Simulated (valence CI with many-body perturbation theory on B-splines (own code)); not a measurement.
## Energy levels of Fl¹⁰⁹⁺

Computed by configuration interaction combined with many-body perturbation theory (CI+MBPT): three valence electrons over a frozen Dirac-Fock core [He], radial functions for each j: 11 s, 11 p, 9 d, 7 f, 5 g, 2 h, 1 i, with the one-electron correlation potential Σ1 (screened to all orders), the two-electron term Σ2, the three-electron term Σ3, Breit, model QED; selected single and double excitations, second order for the rest (own B-spline code, finite nucleus).

The last digits are not significant, and no measured levels were compared; by estimate large intervals hold to a few tenths of a per cent, small ones and those within an open d or f shell to about a per cent. The start configuration was taken from a lighter ion of the sequence.

Levels 46 to 90 of 99, with energies above the lowest level, (2s^2 2p1/2) J=1/2. "Leading %" is the weight of the configuration and term that name the level; weights of strongly mixed levels are sums over their largest components and can fall short. In the jj column 3d3/2^4 stands for four electrons in 3d with j = 3/2.

| No. | Configuration | Term | J | E (Ry) | Leading % | Leading jj | g | Second component |
| --- | --- | --- | --- | --- | --- | --- | --- | --- |
| 46 | 2s2p4s | ⁴P° | 1/2 | 3227.9 | 82 | 2s 2p1/2 4s (100 %) | 2.272 | 16 % 2s2p4s ²P° |
| 47 | 2s2p4s | ⁴P° | 3/2 | 3230.4 | 56 | 2s 2p1/2 4s (100 %) | 1.450 | 44 % 2s2p4s ²P° |
| 48 | 2s2p4p | ⁴D | 1/2 | 3230.8 | 70 | 2s 2p1/2 4p1/2 (100 %) | 0.272 | 20 % 2s2p4p ²P |
| 49 | 2s2p4s | ²P° | 1/2 | 3231.9 | 93 | 2s 2p1/2 4s (100 %) | 0.625 | 7 % 2s2p4s ⁴P° |
| 50 | 2s2p4p | ⁴D | 3/2 | 3233.2 | 38 | 2s 2p1/2 4p1/2 (100 %) | 1.004 | 36 % 2s2p4p ²D |
| 51 | 2s2p4p | ⁴P | 1/2 | 3235.7 | 42 | 2s 2p1/2 4p1/2 (100 %) | 1.736 | 31 % 2s2p4p ²S |
| 52 | 2p²4s | ⁴P | 1/2 | 3267.5 | 44 | 2p1/2^2 4s (98 %) | 1.970 | 32 % 2p²4s ²S |
| 53 | 2p²4p | ²P° | 1/2 | 3270.0 | 48 | 2p1/2^2 4p1/2 (98 %) | 0.633 | 36 % 2p²4p ⁴D° |
| 54 | 2s²4p | ²P° | 3/2 | 3326.3 | 97 | 2s^2 4p3/2 (97 %) | 1.311 |  |
| 55 | 2s²4d | ²D | 3/2 | 3328.9 | 98 | 2s^2 4d3/2 (98 %) | 0.777 |  |
| 56 | 2s2p4p | ⁴P | 3/2 | 3344.7 | 31 | 2s 2p1/2 4p3/2 (100 %) | 1.360 | 27 % 2s2p4p ⁴D |
| 57 | 2s2p4d | ⁴F° | 3/2 | 3347.0 | 56 | 2s 2p1/2 4d3/2 (100 %) | 0.686 | 16 % 2s2p4d ²D° |
| 58 | 2s2p4p | ²D | 5/2 | 3347.4 | 44 | 2s 2p1/2 4p3/2 (99 %) | 1.262 | 39 % 2s2p4p ⁴D |
| 59 | 2s2p4p | ²D | 3/2 | 3347.5 | 39 | 2s 2p1/2 4p3/2 (100 %) | 1.230 | 27 % 2s2p4p ²P |
| 60 | 2s2p4p | ²P | 1/2 | 3347.6 | 44 | 2s 2p1/2 4p3/2 (100 %) | 1.392 | 22 % 2s2p4p ²S |
| 61 | 2s2p4d | ²F° | 5/2 | 3349.5 | 40 | 2s 2p1/2 4d3/2 (100 %) | 0.943 | 34 % 2s2p4d ⁴F° |
| 62 | 2s2p4d | ²D° | 3/2 | 3350.0 | 29 | 2s 2p1/2 4d3/2 (100 %) | 0.980 | 22 % 2s2p4d ²P° |
| 63 | 2s2p4d | ⁴D° | 1/2 | 3350.3 | 51 | 2s 2p1/2 4d3/2 (100 %) | 0.501 | 44 % 2s2p4d ²P° |
| 64 | 2s²4d | ²D | 5/2 | 3352.6 | 97 | 2s^2 4d5/2 (97 %) | 1.180 |  |
| 65 | 2s²4f | ²F° | 5/2 | 3353.6 | 97 | 2s^2 4f5/2 (97 %) | 0.836 |  |
| 66 | 2s2p3s | ⁴P° | 5/2 | 3364.0 | 100 | 2s 2p3/2 3s (100 %) | 1.504 |  |
| 67 | 2s²4f | ²F° | 7/2 | 3364.3 | 98 | 2s^2 4f7/2 (98 %) | 1.123 |  |
| 68 | 2s2p3s | ²P° | 3/2 | 3368.7 | 72 | 2s 2p3/2 3s (100 %) | 1.329 | 27 % 2s2p3s ⁴P° |
| 69 | 2s2p4d | ⁴D° | 5/2 | 3370.7 | 29 | 2s 2p1/2 4d5/2 (100 %) | 1.234 | 26 % 2s2p4d ⁴P° |
| 70 | 2s2p4f | ⁴G | 5/2 | 3371.5 | 41 | 2s 2p1/2 4f5/2 (100 %) | 0.849 | 19 % 2s2p4f ²D |
| 71 | 2s2p4d | ²F° | 7/2 | 3373.2 | 44 | 2s 2p1/2 4d5/2 (100 %) | 1.182 | 34 % 2s2p4d ⁴F° |
| 72 | 2s2p4d | ²F° | 5/2 | 3373.7 | 36 | 2s 2p1/2 4d5/2 (100 %) | 1.124 | 30 % 2s2p4d ²D° |
| 73 | 2s2p4d | ²P° | 3/2 | 3373.8 | 40 | 2s 2p1/2 4d5/2 (99 %) | 1.173 | 28 % 2s2p4d ²D° |
| 74 | 2s2p4f | ²G | 7/2 | 3374.1 | 42 | 2s 2p1/2 4f5/2 (100 %) | 0.937 | 31 % 2s2p4f ⁴G |
| 75 | 2s2p4f | ⁴G | 5/2 | 3374.2 | 32 | 2s 2p1/2 4f5/2 (92 %) | 0.886 | 28 % 2s2p4f ²F |
| 76 | 2s2p4f | ⁴F | 3/2 | 3374.4 | 45 | 2s 2p1/2 4f5/2 (100 %) | 0.697 | 44 % 2s2p4f ²D |
| 77 | 2s2p3p | ²D | 5/2 | 3375.3 | 40 | 2s 2p3/2 3p1/2 (90 %) | 1.214 | 35 % 2s2p3p ⁴D |
| 78 | 2s2p3p | ⁴P | 3/2 | 3376.0 | 44 | 2s 2p3/2 3p1/2 (99 %) | 1.554 | 28 % 2s2p3p ⁴S |
| 79 | 2s2p3s | ²P° | 1/2 | 3378.2 | 89 | 2s 2p3/2 3s (100 %) | 0.800 | 11 % 2s2p3s ⁴P° |
| 80 | 2s2p3s | ²P° | 3/2 | 3380.0 | 82 | 2s 2p3/2 3s (98 %) | 1.327 | 16 % 2s2p3s ⁴P° |
| 81 | 2s2p4f | ⁴F | 7/2 | 3382.2 | 26 | 2s 2p1/2 4f7/2 (100 %) | 1.133 | 26 % 2s2p4f ⁴D |
| 82 | 2p²4p | ²P° | 3/2 | 3383.9 | 37 | 2p1/2^2 4p3/2 (96 %) | 1.311 | 18 % 2p²4p ⁴D° |
| 83 | 2s2p4f | ²G | 9/2 | 3384.9 | 44 | 2s 2p1/2 4f7/2 (100 %) | 1.137 | 31 % 2s2p4f ⁴G |
| 84 | 2s2p4f | ²F | 7/2 | 3385.0 | 31 | 2s 2p1/2 4f7/2 (100 %) | 1.116 | 29 % 2s2p4f ⁴D |
| 85 | 2s2p4f | ²D | 5/2 | 3385.1 | 42 | 2s 2p1/2 4f7/2 (100 %) | 1.103 | 26 % 2s2p4f ²F |
| 86 | 2p²4d | ²D | 3/2 | 3385.9 | 44 | 2p1/2^2 4d3/2 (97 %) | 0.777 | 30 % 2p²4d ⁴F |
| 87 | 2s2p3p | ²P | 1/2 | 3388.0 | 44 | 2s 2p3/2 3p1/2 (96 %) | 1.244 | 21 % 2s2p3p ²S |
| 88 | 2s2p3p | ²D | 3/2 | 3388.2 | 58 | 2s 2p3/2 3p1/2 (97 %) | 0.925 | 18 % 2s2p3p ⁴D |
| 89 | 2p²3s | ⁴P | 3/2 | 3398.1 | 88 | 2p1/2 2p3/2 3s (99 %) | 1.593 | 7 % 2p²3s ²P |
| 90 | 2p²3s | ²D | 5/2 | 3398.5 | 66 | 2p1/2 2p3/2 3s (99 %) | 1.238 | 33 % 2p²3s ⁴P |

Time and hardware: the calculation behind this took 1.8 min of wall time on one thread of Arm Neoverse V1. The host was shared with other jobs.
